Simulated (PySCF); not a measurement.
In(SMe2)Et3: computed shieldings and shifts

In(SMe2)Et3, C8H21InS, point group C1.

Geometry:
```
atom   x (Å)   y (Å)   z (Å)
 In1  -0.034   0.173  -0.794
  S2  -0.158  -0.099   1.984
  C3   1.134   1.066   2.463
  C4   0.695  -1.672   2.202
  H5   2.037   0.921   1.854
  H6   1.369   0.961   3.532
  H7   0.734   2.072   2.279
  H8   1.618  -1.705   1.607
  H9   0.916  -1.843   3.265
 H10   0.010  -2.454   1.846
 C11   2.161   0.058  -0.982
 C12   2.635  -0.282  -2.392
 H13   2.535  -0.701  -0.271
 H14   2.591   1.021  -0.658
 H15   3.736  -0.349  -2.468
 H16   2.233  -1.249  -2.739
 H17   2.315   0.475  -3.127
 C18  -0.992   2.151  -0.814
 C19  -2.247   2.266   0.043
 H20  -1.226   2.391  -1.866
 H21  -0.237   2.895  -0.504
 H22  -2.691   3.277   0.016
 H23  -3.032   1.564  -0.283
 H24  -2.050   2.035   1.104
 C25  -1.184  -1.666  -1.153
 C26  -2.513  -1.748  -0.410
 H27  -0.536  -2.519  -0.888
 H28  -1.349  -1.752  -2.241
 H29  -3.041  -2.703  -0.584
 H30  -2.387  -1.651   0.683
 H31  -3.201  -0.942  -0.711
```

GIAO calculations in PySCF on the PBE0-D3(BJ)/def2-SVP structure: isolated species, scalar relativity only through the core potential, equivalent atoms averaged; basis pcSseg-1 (def2-TZVP on In).

**Question.** Give the isotropic shieldings (ppm) with PBE0, wB97X-D.

**Answer.** 
```json
{"atoms": "S2", "environment": "sulfur bonded to 2 C, In", "PBE0": "594", "wB97X-D": "598"}
{"atoms": "C3/C4", "environment": "carbon bonded to S, 3 H", "PBE0": "164.1", "wB97X-D": "164.6"}
{"atoms": "C12/C19/C26", "environment": "carbon bonded to C, 3 H", "PBE0": "169.2", "wB97X-D": "169.6"}
{"atoms": "C11/C18/C25", "environment": "carbon bonded to C, In, 2 H", "PBE0": "179.1", "wB97X-D": "181.2"}
{"atoms": "H5/H6/H7/H8/H9/H10", "environment": "hydrogen on a carbon bonded to S", "PBE0": "29.25", "wB97X-D": "29.39"}
{"atoms": "H15/H16/H17/H22/H23/H24/H29/H30/H31", "environment": "hydrogen on a carbon bonded to C", "PBE0": "30.02", "wB97X-D": "30.18"}
{"atoms": "H13/H14/H20/H21/H27/H28", "environment": "hydrogen on a carbon bonded to C, In", "PBE0": "30.86", "wB97X-D": "31.06"}
{"atoms": "HOMO–LUMO gap (eV)", "environment": "–", "PBE0": "6.29", "wB97X-D": "9.67"}
```

**Question.** And the chemical shifts, against references computed in the same way?

**Answer.** 
```csv
atoms,"nucleus, reference",PBE0,wB97X-D
S2,"³³S, CS2",-99,-104
C3/C4,"¹³C, TMS",20.3,20.0
C12/C19/C26,"¹³C, TMS",15.2,14.9
C11/C18/C25,"¹³C, TMS",5.3,3.3
H5/H6/H7/H8/H9/H10,"¹H, TMS",2.02,1.99
H15/H16/H17/H22/H23/H24/H29/H30/H31,"¹H, TMS",1.24,1.20
H13/H14/H20/H21/H27/H28,"¹H, TMS",0.41,0.32
```

**Question.** Which part of the shielding of S2 depends on the functional?

**Answer.** Diamagnetic: PBE0 1063, wB97X-D 1064 ppm; paramagnetic: PBE0 -469, wB97X-D -466 ppm. The diamagnetic part, set mainly by inner electrons, hardly moves; the paramagnetic part goes with low-lying magnetically allowed excitations and carries the spread.

In is described by an effective core potential, so it has no shielding of its own here; spin–orbit effects on the atoms bonded to it, which can be large, are absent, and the values of these neighbours are rough.

Wall-clock times with 31 atoms in the input: PBE0/pcSseg-1 In:def2-TZVP NMR shielding, 2 min; wB97X-D/pcSseg-1 In:def2-TZVP NMR shielding, 2.4 min. They ran on 2 threads of Intel Xeon Platinum 8259CL. This isn't a like-for-like benchmark. The hosts were shared, so the times are rough.
